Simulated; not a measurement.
Reactions of `FC[CH](F)[GeH3]`.

Program: an electronic-structure code. Geometries: PBE0-D4/def2-TZVP. ΔE: electronic, gas phase. CCSD(T)/CBS is the MP2 limit (def2-TZVPP, def2-QZVPP) plus CCSD(T) − MP2 in def2-TZVPP, frozen cores. This one scheme is used for every species, atoms too. DFT in def2-TZVPP. B3LYP here is the variant with VWN-RPA as its local correlation; programs differ in this. Open shells (•) are unrestricted, without spin–orbit coupling. Spin–orbit coupling would lower the free atoms: a little for C, F; clearly for Ge. For Ge outer-core shells are correlated without core-valence functions, so the limit isn't a true one: a few kJ/mol of doubt a bond, and 10 to 20 or more in all where bonds break to atoms. Scalar relativity is left out up to krypton. Each species was taken in one conformer, which may not be the lowest.

```json
{"reaction": "`FC[CH](F)[GeH3]` → `F[CH2][GeH3]` + `[CH]F`", "B3LYP-D4 (kJ/mol)": "378", "r2SCAN-D4 (kJ/mol)": "403", "CCSD(T)/CBS(def2) (kJ/mol)": "382"}
{"reaction": "`FC[CH](F)[GeH3]` → `[CH3][Ge]([CH3])([F])[F]`", "B3LYP-D4 (kJ/mol)": "-366", "r2SCAN-D4 (kJ/mol)": "-373", "CCSD(T)/CBS(def2) (kJ/mol)": "-380"}
{"reaction": "`FC[CH](F)[GeH3]` + `CCl` → `Cl[CH2][GeH3]` + `FCCF`", "B3LYP-D4 (kJ/mol)": "-7", "r2SCAN-D4 (kJ/mol)": "-5", "CCSD(T)/CBS(def2) (kJ/mol)": "-8"}
{"reaction": "`FC[CH](F)[GeH3]` + `O[SiH](Cl)Cl` → `Cl[SiH](Cl)[O][GeH3]` + `FCCF`", "B3LYP-D4 (kJ/mol)": "-75", "r2SCAN-D4 (kJ/mol)": "-68", "CCSD(T)/CBS(def2) (kJ/mol)": "-70"}
{"reaction": "`FC[CH](F)[GeH3]` + H–F → `F[CH](F)[GeH3]` + fluoromethane", "B3LYP-D4 (kJ/mol)": "30", "r2SCAN-D4 (kJ/mol)": "31", "CCSD(T)/CBS(def2) (kJ/mol)": "47"}
{"reaction": "`FC[CH](F)[GeH3]` + `OB[SiH3]` → `FCOB[SiH3]` + `F[CH2][GeH3]`", "B3LYP-D4 (kJ/mol)": "32", "r2SCAN-D4 (kJ/mol)": "35", "CCSD(T)/CBS(def2) (kJ/mol)": "38"}
{"reaction": "`FC[CH](F)[GeH3]` → 2 C• + 2 F• + Ge• + 6 H•", "B3LYP-D4 (kJ/mol)": "3759", "r2SCAN-D4 (kJ/mol)": "3785", "CCSD(T)/CBS(def2) (kJ/mol)": "3782"}
{"reaction": "`FC[CH](F)[GeH3]` + `CSS` → `CS[S][GeH3]` + `FCCF`", "B3LYP-D4 (kJ/mol)": "-79", "r2SCAN-D4 (kJ/mol)": "-77", "CCSD(T)/CBS(def2) (kJ/mol)": "-76"}
{"reaction": "`FC[CH](F)[GeH3]` + `NCF` → `N[CH2][GeH3]` + `FCC(F)F`", "B3LYP-D4 (kJ/mol)": "7", "r2SCAN-D4 (kJ/mol)": "4", "CCSD(T)/CBS(def2) (kJ/mol)": "1"}
{"reaction": "`FC[CH](F)[GeH3]` + H₂ → GeH₄ + `FCCF`", "B3LYP-D4 (kJ/mol)": "-52", "r2SCAN-D4 (kJ/mol)": "-48", "CCSD(T)/CBS(def2) (kJ/mol)": "-47"}
```

Largest T1 diagnostic: 0.018, for `[CH]F`.

Wall-clock times of runs on species here (2 to 11 atoms): PBE0-D4/def2-TZVPP single point (21 runs), 0.05 to 8.5 s each on 2 to 4 threads; B3LYP-D4/def2-TZVPP single point (21 runs), 0.1 to 9 s each on 2 to 4 threads; CCSD(T)/def2-QZVPP single point (7 runs), 0.15 s to 1.9 min each on 2 threads, plus one NVIDIA H100 GPU for one of the runs; PBE0-D4/def2-TZVP relaxation (21 runs), 0.15 to 61 s each on 2 to 4 threads; CCSD(T)/def2-TZVPP single point (21 runs), 0.1 s to 5.4 min each on 2 to 4 threads, plus one NVIDIA H100 GPU for one of the runs; PBE0-D4/def2-TZVP vibrational analysis (19 runs), 0.15 s to 2.7 min each on 2 to 4 threads. They ran on various AMD EPYC, Arm Neoverse and Intel Xeon processors (where recorded). Some hosts and some GPUs were shared, and the program was a development build.
